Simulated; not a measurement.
Species: Es8+. Configuration: [Rn] 5f5 (the NIST ground configuration). All-electron calculation, non-relativistic Kohn-Sham, TPSS, spin-polarised, spherical densities, point nucleus; open shells are filled with parallel spins first (spin-orbit coupling, left out, can overturn this in heavy ions); meta-GGA in the generalised Kohn-Sham scheme; relativity is left out, which matters for an element this heavy. Program: a radial shooting solver on a logarithmic mesh with Libxc functionals.

Unscreened Slater integrals over Kohn-Sham orbitals (hartree). They are taken over the spin-up orbitals.

| integral | value |
|---|---|
| F0(6p,6p) | 0.62518 |
| F2(6p,6p) | 0.34683 |
| F0(6p,5f) | 0.72848 |
| F2(6p,5f) | 0.29640 |
| G2(6p,5f) | 0.13093 |
| G4(6p,5f) | 0.10844 |
| F0(6p,6s) | 0.64495 |
| G1(6p,6s) | 0.45090 |
| F0(6p,5d) | 0.75434 |
| F2(6p,5d) | 0.25947 |
| G1(6p,5d) | 0.066426 |
| G3(6p,5d) | 0.068156 |
| F0(5f,5f) | 1.0086 |
| F2(5f,5f) | 0.52028 |
| F4(5f,5f) | 0.34791 |
| F6(5f,5f) | 0.25876 |
| F0(5f,6s) | 0.76604 |
| G3(5f,6s) | 0.14396 |
| F0(5f,5d) | 1.0951 |
| F2(5f,5d) | 0.56013 |
| F4(5f,5d) | 0.37479 |
| G1(5f,5d) | 0.69331 |
| G3(5f,5d) | 0.43685 |
| G5(5f,5d) | 0.31504 |
| F0(6s,6s) | 0.66759 |
| F0(6s,5d) | 0.79620 |
| G2(6s,5d) | 0.085597 |
| F0(5d,5d) | 1.2108 |
| F2(5d,5d) | 0.64475 |
| F4(5d,5d) | 0.44239 |

Derived for the open shells (J is the average intra-shell exchange parameter used in DFT+U). 5f: F4/F2 = 0.669, F6/F2 = 0.497, J = (286 F2 + 195 F4 + 250 F6)/6435 = 0.04372 hartree.

The run behind this took 0.27 s of wall time on one thread (processor not recorded).
